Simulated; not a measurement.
```yaml
crystal:
  periodic: [false, false, false]
  atoms:
    - {symbol: h, position_ang: [0.400410, -2.783947, -0.180223]}
    - {symbol: Al, position_ang: [1.428770, -1.103047, 0.135883]}
    - {symbol: S, position_ang: [0.845344, 0.283641, -1.756134]}
    - {symbol: Al, position_ang: [0.279122, 1.856839, -0.013087]}
    - {symbol: C, position_ang: [-1.511645, 2.415137, 0.038734]}
    - {symbol: S, position_ang: [0.564402, 0.287475, 1.709442]}
    - {symbol: H, position_ang: [-0.784169, -2.664228, -0.082930]}
    - {symbol: H, position_ang: [0.554916, -3.245208, -0.986146]}
    - {symbol: H, position_ang: [0.460909, -3.464080, 0.598618]}
    - {symbol: H, position_ang: [2.894538, -1.083192, 0.206482]}
    - {symbol: H, position_ang: [-0.482226, -0.096374, -1.814165]}
    - {symbol: H, position_ang: [1.738173, 2.666489, 0.368952]}
    - {symbol: H, position_ang: [-1.567422, 3.177288, -0.854375]}
    - {symbol: H, position_ang: [-1.876168, 2.962808, 0.920637]}
    - {symbol: H, position_ang: [-2.329762, 1.650685, -0.185468]}
    - {symbol: H, position_ang: [-0.819483, -0.143770, 1.659059]}
basis:
  gaussian: {orbitals: cc-pVTZ}
hamiltonian: {xc: {name: SVWN5}}
output: {forces: true}
```

```sh
$ dft run in.yaml --threads 4 --pin off --events-out ev --progress --plain --max-ram 11315MiB
```

It prints (some lines left out):

```
Error: YAML parse error: error: line 4 column 16: `h` is not an element symbol (H … Og, case-exact)
 --> <input>:4:16
2 |   periodic: [false, false, false]
3 |   atoms:
4 |     - {symbol: h, position_ang: [0.400410, -2.783947, -0.180223]}
5 |     - {symbol: Al, position_ang: [1.428770, -1.103047, 0.135883]}
6 |     - {symbol: S, position_ang: [0.845344, 0.283641, -1.756134]}
```

Q: Something in this input is off. What?

A: An element symbol is wrong. The program refused the input.
